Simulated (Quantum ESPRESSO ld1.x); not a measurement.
Question: Rn2+, configuration [Xe] 4f14 5d9.5 6s2 6p4 7p0.5 (fractional occupations, a model configuration). Method: scalar-relativistic Kohn-Sham, exchange-only LDA, spin-polarised, spherical densities, point nucleus; open shells are filled with parallel spins first; computed with ld1.x of Quantum ESPRESSO 7.5. Some entries of the table are withheld. Estimate them.

| orbital | occ. | eigenvalue (eV) | <1/r> (bohr^-1) |
|---|---|---|---|
| 1s up | 1 | -98600.7 | 109.4 |
| 1s down | 1 | -98600.7 | 109.4 |
| 2s up | 1 | -17975.8 | 25.73 |
| 2s down | 1 | -17975.7 | 25.73 |
| 2p up | 3 | -15245.8 | 22.17 |
| 2p down | 3 | -15245.7 | 22.17 |
| 3s up | 1 | -4426.60 | 9.518 |
| 3s down | 1 | -4426.52 | 9.518 |
| 3p up | 3 | -3655.11 | 8.501 |
| 3p down | 3 | -3655.03 | 8.501 |
| 3d up | 5 | -2916.49 | 7.947 |
| 3d down | 5 | -2916.39 | 7.947 |
| 4s up | 1 | -1073.07 | 4.126 |
| 4s down | 1 | -1072.93 | 4.126 |
| 4p up | 3 | -820.531 | 3.678 |
| 4p down | 3 | -820.387 | 3.678 |
| 4d up | 5 | -543.556 | 3.317 |
| 4d down | 5 | -543.393 | 3.317 |
| 4f up | 7 | -241.442 | 2.951 |
| 4f down | 7 | -241.259 | 2.952 |
| 5s up | 1 | -226.189 | 1.798 |
| 5s down | 1 | -225.628 | 1.799 |
| 5p up | 3 | -152.024 | 1.550 |
| 5p down | 3 | -151.381 | 1.551 |
| 5d up | 5 | -70.1108 | 1.231 |
| 5d down | 4.5 | -69.2571 | 1.236 |
| 6s up | 1 | -43.6593 | 0.7295 |
| 6s down | 1 | -41.9034 | 0.7347 |
| 6p up | 3 | -27.4412 | 0.5829 |
| 6p down | 1 | -25.5177 | 0.5836 |
| 7s up | 0 | -12.9335 | (1) |
| 6d up | 0 | -12.1531 | 0.3752 |
| 7s down | 0 | -11.3464 | (2) |
| 6d down | 0 | -10.4040 | 0.3695 |
| 7p up | 0.5 | -9.2867 | (3) |
| 7p down | 0 | -7.7244 | (4) |

Answer: 
(1) 7s up <1/r> (bohr^-1): 0.3079
(2) 7s down <1/r> (bohr^-1): 0.3074
(3) 7p up <1/r> (bohr^-1): 0.2460
(4) 7p down <1/r> (bohr^-1): 0.2414

Timing: the run behind this took 1.4 s of wall time on one thread (processor not recorded).
